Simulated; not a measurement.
Reactions of Cl2H4OSi2, SMILES `[SiH3]O[SiH](Cl)Cl`.

Computed with an electronic-structure code on PBE0-D4/def2-TZVP structures; ΔE is electronic, products minus reactants. CCSD(T)/CBS adds triple-zeta CCSD(T) − MP2 to the extrapolated MP2 energy (def2 sets, frozen cores). This one scheme is used for every species. Functionals use def2-TZVPP. Open shells (•) are unrestricted, without spin–orbit coupling. One conformer a species, not always the lowest.

| reaction | PBE0-D4 (kJ/mol) | HF/CBS(def2) (kJ/mol) | CCSD(T)/CBS(def2) (kJ/mol) |
| --- | --- | --- | --- |
| `[SiH3]O[SiH](Cl)Cl` → `O[SiH2][SiH](Cl)Cl` | 117 | 164 | 136 |
| `[SiH3]O[SiH](Cl)Cl` → `Cl[Si]Cl` + `O[SiH3]` | 273 | 289 | 277 |
| `[SiH3]O[SiH](Cl)Cl` + H–F → `F[SiH](Cl)Cl` + `O[SiH3]` | -13 | -19 | -11 |
| `[SiH3]O[SiH](Cl)Cl` + `OC(F)(F)F` → `O[SiH3]` + `FC(F)(F)O[SiH](Cl)Cl` | 39 | 47 | 39 |
| `[SiH3]O[SiH](Cl)Cl` + H₂S → `[SiH3]O[SiH](S)Cl` + HCl | 39 | 54 | 42 |
| `[SiH3]O[SiH](Cl)Cl` + H₂S → `S[SiH](Cl)Cl` + `O[SiH3]` | 61 | 93 | 71 |
| `[SiH3]O[SiH](Cl)Cl` + `OC(F)(F)F` → `FC(F)(F)O[SiH3]` + `O[SiH](Cl)Cl` | 20 | 25 | 20 |
| `[SiH3]O[SiH](Cl)Cl` + `C=C(S)Cl` → `C=C(Cl)S[SiH3]` + `O[SiH](Cl)Cl` | 38 | 76 | 49 |
| `[SiH3]O[SiH](Cl)Cl` + `C=C[SiH2]S` → `C=C[SiH2]S[SiH](Cl)Cl` + `O[SiH3]` | 47 | 97 | 58 |
| `[SiH3]O[SiH](Cl)Cl` → `[O][SiH](Cl)Cl`• + `[SiH3]`• | 544 | 446 | 581 |

Largest T1 diagnostic: 0.015, for `[SiH3]`•.

Wall times of runs on species here (2 to 13 atoms): PBE0-D4/def2-TZVPP single point (20 runs), 0.15 to 19 s each on 2 to 4 threads, plus one NVIDIA H100 GPU for 2 of the runs; PBE0-D4/def2-TZVP vibrational analysis (15 runs), 1.2 s to 3.6 min each on 2 to 4 threads. They ran on various AMD EPYC and Arm Neoverse processors (where recorded). Some hosts and some GPUs were shared, and the program was a development build.
